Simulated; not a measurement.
All-electron atom: Np III in [Rn] 5f3.5 7p1.5 (fractional occupations, a model configuration). Method: scalar-relativistic Kohn-Sham, r2SCAN, spin-unpolarised, spherical densities, finite nucleus; meta-GGA in the generalised Kohn-Sham scheme; Fermi nuclear charge, rms radius 5.7436 fm; computed with a radial shooting solver on a logarithmic mesh with Libxc functionals.

Normalised radial functions P(r) = r R(r), r in bohr:

r              5p       5d
0.0012     0.0075   0.0000
0.001652   0.0124   0.0001
0.002275   0.0205   0.0002
0.003158   0.0342   0.0006
0.004349   0.0558   0.0013
0.005989   0.0894   0.0031
0.008248   0.1396   0.0070
0.01136    0.2094   0.0156
0.01564    0.2950   0.0340
0.02154    0.3772   0.0708
0.02967    0.4098   0.1384
0.04085    0.3202   0.2468
0.05626    0.0508   0.3851
0.07748   -0.3374   0.4888
0.1076    -0.5680   0.4195
0.1481    -0.2704   0.0604
0.204      0.4570  -0.4675
0.2809     0.8053  -0.6987
0.3868     0.1037  -0.2198
0.5327    -1.0351   0.7005
0.7336    -1.3917   1.2489
1.01      -0.8508   1.0359
1.391     -0.2691   0.4988
1.916     -0.0422   0.1403
2.66      -0.0025   0.0193
3.663     0.0000   0.0011
5.044     0.0000   0.0000
6.946     0.0000   0.0000
9.566     0.0000   0.0000
13.17     0.0000   0.0000

5p: eigenvalue -241.85 eV, 3 radial nodes at r = 0.0588, 0.168, 0.398 bohr, <r> = 0.736 bohr, 90 % of the charge inside 1.05 bohr. 5d: eigenvalue -126.91 eV, 2 radial nodes at r = 0.154, 0.419 bohr, <r> = 0.861 bohr, 90 % of the charge inside 1.25 bohr.

Timing: the run behind this took 0.15 s of wall time on one thread (processor not recorded).
